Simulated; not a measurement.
Species: Gd3+. Configuration: [Xe] 4f6.75 6p0.25 (fractional occupations, a model configuration).

Calculated with a radial shooting solver on a logarithmic mesh with Libxc functionals: scalar-relativistic Kohn-Sham, BLYP, spin-polarised, spherical densities, point nucleus; open shells are filled with parallel spins first (spin-orbit coupling, left out, can overturn this in heavy ions).

Energy parts (eV):
total: -306691.19
kinetic: 329370.67
electron-nucleus: -746465.65
Hartree: 117177.00
exchange-correlation: -6773.21

Orbitals (lengths in bohr, moments of r in powers of bohr; <r^-3> diverges for s and p1/2; r(max) is where P^2 peaks):
[
 {"orbital": "1s up", "occ.": "1", "eigenvalue (eV)": "-50138.06", "r(max)": "0.01392", "<r^4>": "1.140e-06", "<r^-3>": "-", "<1/r>": "71.67"},
 {"orbital": "1s down", "occ.": "1", "eigenvalue (eV)": "-50138.05", "r(max)": "0.01392", "<r^4>": "1.140e-06", "<r^-3>": "-", "<1/r>": "71.67"},
 {"orbital": "2s up", "occ.": "1", "eigenvalue (eV)": "-8301.223", "r(max)": "0.07900", "<r^4>": "0.0001814", "<r^-3>": "-", "<1/r>": "16.62"},
 {"orbital": "2s down", "occ.": "1", "eigenvalue (eV)": "-8301.168", "r(max)": "0.07900", "<r^4>": "0.0001814", "<r^-3>": "-", "<1/r>": "16.62"},
 {"orbital": "2p up", "occ.": "3", "eigenvalue (eV)": "-7390.127", "r(max)": "0.06394", "<r^4>": "0.0001356", "<r^-3>": "11430", "<1/r>": "15.52"},
 {"orbital": "2p down", "occ.": "3", "eigenvalue (eV)": "-7390.086", "r(max)": "0.06394", "<r^4>": "0.0001356", "<r^-3>": "11430", "<1/r>": "15.52"},
 {"orbital": "3s up", "occ.": "1", "eigenvalue (eV)": "-1862.443", "r(max)": "0.2243", "<r^4>": "0.007039", "<r^-3>": "-", "<1/r>": "6.096"},
 {"orbital": "3s down", "occ.": "1", "eigenvalue (eV)": "-1859.872", "r(max)": "0.2242", "<r^4>": "0.007012", "<r^-3>": "-", "<1/r>": "6.103"},
 {"orbital": "3p up", "occ.": "3", "eigenvalue (eV)": "-1580.265", "r(max)": "0.2201", "<r^4>": "0.007384", "<r^-3>": "2395", "<1/r>": "5.731"},
 {"orbital": "3p down", "occ.": "3", "eigenvalue (eV)": "-1577.707", "r(max)": "0.2200", "<r^4>": "0.007350", "<r^-3>": "2400", "<1/r>": "5.737"},
 {"orbital": "3d up", "occ.": "5", "eigenvalue (eV)": "-1207.544", "r(max)": "0.1801", "<r^4>": "0.005900", "<r^-3>": "322.9", "<1/r>": "5.438"},
 {"orbital": "3d down", "occ.": "5", "eigenvalue (eV)": "-1205.575", "r(max)": "0.1799", "<r^4>": "0.005861", "<r^-3>": "323.8", "<1/r>": "5.444"},
 {"orbital": "4s up", "occ.": "1", "eigenvalue (eV)": "-399.2952", "r(max)": "0.5155", "<r^4>": "0.1727", "<r^-3>": "-", "<1/r>": "2.572"},
 {"orbital": "4s down", "occ.": "1", "eigenvalue (eV)": "-393.2357", "r(max)": "0.5153", "<r^4>": "0.1730", "<r^-3>": "-", "<1/r>": "2.571"},
 {"orbital": "4p up", "occ.": "3", "eigenvalue (eV)": "-306.2481", "r(max)": "0.5380", "<r^4>": "0.2261", "<r^-3>": "536.3", "<1/r>": "2.365"},
 {"orbital": "4p down", "occ.": "3", "eigenvalue (eV)": "-300.2585", "r(max)": "0.5378", "<r^4>": "0.2271", "<r^-3>": "535.1", "<1/r>": "2.363"},
 {"orbital": "4d up", "occ.": "5", "eigenvalue (eV)": "-177.5725", "r(max)": "0.5586", "<r^4>": "0.3547", "<r^-3>": "60.59", "<1/r>": "2.085"},
 {"orbital": "4d down", "occ.": "5", "eigenvalue (eV)": "-171.7009", "r(max)": "0.5585", "<r^4>": "0.3603", "<r^-3>": "60.29", "<1/r>": "2.081"},
 {"orbital": "5s up", "occ.": "1", "eigenvalue (eV)": "-77.6040", "r(max)": "1.185", "<r^4>": "5.403", "<r^-3>": "-", "<1/r>": "1.015"},
 {"orbital": "5s down", "occ.": "1", "eigenvalue (eV)": "-74.6963", "r(max)": "1.198", "<r^4>": "5.766", "<r^-3>": "-", "<1/r>": "0.9961"},
 {"orbital": "5p up", "occ.": "3", "eigenvalue (eV)": "-54.2341", "r(max)": "1.333", "<r^4>": "9.935", "<r^-3>": "79.50", "<1/r>": "0.8681"},
 {"orbital": "5p down", "occ.": "3", "eigenvalue (eV)": "-52.0670", "r(max)": "1.353", "<r^4>": "10.80", "<r^-3>": "74.55", "<1/r>": "0.8474"},
 {"orbital": "4f up", "occ.": "6.75", "eigenvalue (eV)": "-38.0941", "r(max)": "0.5642", "<r^4>": "1.898", "<r^-3>": "8.405", "<1/r>": "1.557"},
 {"orbital": "4f down", "occ.": "0", "eigenvalue (eV)": "-32.8918", "r(max)": "0.5673", "<r^4>": "2.515", "<r^-3>": "8.047", "<1/r>": "1.518"},
 {"orbital": "6p up", "occ.": "0.25", "eigenvalue (eV)": "-18.3959", "r(max)": "3.358", "<r^4>": "299.3", "<r^-3>": "14.12", "<1/r>": "0.3532"}
]

The highest occupied level is 6p up at -18.396 eV. The configuration is held as typed, so some empty levels lie below it. The density falls to 0.001 e/bohr^3 at r = 3.51 bohr. Spin moment in Bohr magnetons: 7.

The calculation behind this took 0.2 s of wall time on one thread (processor not recorded).
